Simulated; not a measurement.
Reactions of `C[SiH](C)[AlH][OH]`.

Isolated molecules relaxed with PBE0-D4/def2-TZVP; ΔE leaves out vibrations. CCSD(T)/CBS adds triple-zeta CCSD(T) − MP2 to the extrapolated MP2 energy (def2 sets, frozen cores). This one scheme is used for every species. DFT in def2-TZVPP. B3LYP here is the variant with VWN-RPA as its local correlation; programs differ in this. One conformer a species, not always the lowest. Close contacts that the SMILES don't draw, and that count in the energies: Al···S 2.63 Å in `C[SiH](S)[AlH][OH]`.

| reaction | ωB97M-V (eV) | B3LYP-D4 (eV) | MP2/CBS(def2) (eV) | CCSD(T)/CBS(def2) (eV) |
| --- | --- | --- | --- | --- |
| `C[SiH](C)[AlH][OH]` + `CC(C)CO` → `C[SiH](C)CO` + `C[CH](C)[AlH][OH]` | 0.03 | 0.08 | 0.06 | 0.13 |
| `C[SiH](C)[AlH][OH]` → `C[C](O)([AlH2])[SiH3]` | 3.07 | 3.11 | 3.24 | 3.18 |
| `C[SiH](C)[AlH][OH]` + H₂S → `C[SiH](S)[AlH][OH]` + CH₄ | -0.73 | -0.71 | -0.77 | -0.70 |
| `C[SiH](C)[AlH][OH]` + H₂O → `[OH][AlH][OH]` + `C[SiH2]C` | -1.59 | -1.54 | -1.60 | -1.51 |
| `C[SiH](C)[AlH][OH]` + `Cc1ccccn1` → `Cc1cccc(C)n1` + `C[SiH2][AlH][OH]` | 0.22 | 0.20 | 0.23 | 0.22 |
| `C[SiH](C)[AlH][OH]` → `C[SiH2][AlH][CH2]O` | 2.58 | 2.57 | 2.77 | 2.64 |
| `C[SiH](C)[AlH][OH]` + NH₃ → `C[SiH](C)[AlH][NH2]` + H₂O | 0.45 | 0.45 | 0.43 | 0.42 |
| `C[SiH](C)[AlH][OH]` + `C[SiH](O)O[SiH3]` → `C[SiH](C)O[SiH3]` + `C[SiH](O)[AlH][OH]` | 0.25 | 0.23 | 0.26 | 0.26 |
| `C[SiH](C)[AlH][OH]` → `[CH3][AlH][O]C[SiH3]` | 1.03 | 1.02 | 1.17 | 1.14 |
| `C[SiH](C)[AlH][OH]` + `C=C` → `C=[CH][AlH][OH]` + `C[SiH2]C` | -0.22 | -0.15 | -0.22 | -0.15 |

Largest T1 diagnostic: 0.012, for `[OH][AlH][OH]`.

Wall times of runs on species here (3 to 17 atoms): PBE0-D4/def2-TZVPP single point (23 runs), 0.2 to 12 s each on 2 to 4 threads, plus one NVIDIA H100 GPU for 3 of the runs; CCSD(T)/def2-TZVPP single point (23 runs), 0.3 s to 21 min each on 2 to 4 threads, plus one NVIDIA H100 GPU for 3 of the runs. They ran on various AMD EPYC, Arm Neoverse and Intel Xeon processors (where recorded). Some hosts and some GPUs were shared with other jobs. The program was a development build.
